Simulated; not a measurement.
Geometry optimisation, RKS r2SCAN/STO-3G.

The input (input.yaml):

```yaml
crystal:
  periodic: [false, false, false]
  atoms:
    - { symbol: "N", position_ang: [0.4432, 0.7, 2.2782] }
    - { symbol: C, position_ang: [-0.0063, 0.5207, 1.0559] }
    - { symbol: O, position_ang: [-0.4588, -0.7628, 0.6866] }
    - { symbol: C, position_ang: [-0.5863, -1.1081, -0.6602] }
    - { symbol: Al, position_ang: [0.205, 0.2748, -1.7304] }
    - { symbol: S, position_ang: [0.0262, 1.876, -0.1567] }
    - { symbol: H, position_ang: [0.753, 1.6913, 2.5689] }
    - { symbol: H, position_ang: [-1.712, -1.1171, -0.8696] }
    - { symbol: H, position_ang: [-0.2076, -2.0941, -0.8253] }
    - { symbol: H, position_ang: [1.6267, -0.0319, -2.3445] }
basis:
  gaussian: { orbitals: STO-3G }
hamiltonian:
  xc: r2scan
relax:
  f_tol: 0.02
  max_steps: 40
scf:
  lower_state_search: "off"
```

Command:

```bash
$ dft run input.yaml --threads 1 --pin off --max-ram 2048MiB --backend cpu --events-out ev --progress --plain --runs-dir out
```

Question: Where does it end, and by what steps?

Answer: It converged. Limits of this set-up: minimal basis. After 9 steps the energy has fallen by 1.600 eV; H10 moved furthest, 1.08 Å.

```tsv
step	energy less start (eV)	largest force component (eV/Å)	accepted
0	0.0000	4.440	yes
1	-1.0274	1.830	yes
2	-1.2601	0.543	yes
3	-1.3848	0.746	yes
4	-1.4891	0.491	yes
5	-1.5605	0.295	yes
6	-1.5955	0.104	yes
7	-1.5993	0.042	yes
8	-1.5993	0.032	yes
9	-1.5996	0.005	yes
```

```xyz
10
Properties=species:S:1:pos:R:3
N -0.063 0.808 2.452
C 0.059 0.521 1.162
O -0.598 -0.695 0.809
C -0.506 -1.091 -0.625
Al 0.505 0.200 -1.624
S 0.954 1.526 -0.075
H 0.469 1.730 2.575
H -1.553 -1.215 -0.973
H -0.068 -2.111 -0.631
H 0.883 0.275 -3.069
```

Whether the end is a true minimum wasn't checked by a vibrational analysis.

Run time: 28 s on 1 thread of Intel(R) Xeon(R) Platinum 8488C (Sapphire Rapids) (shared host), peak memory 0.19 GiB.
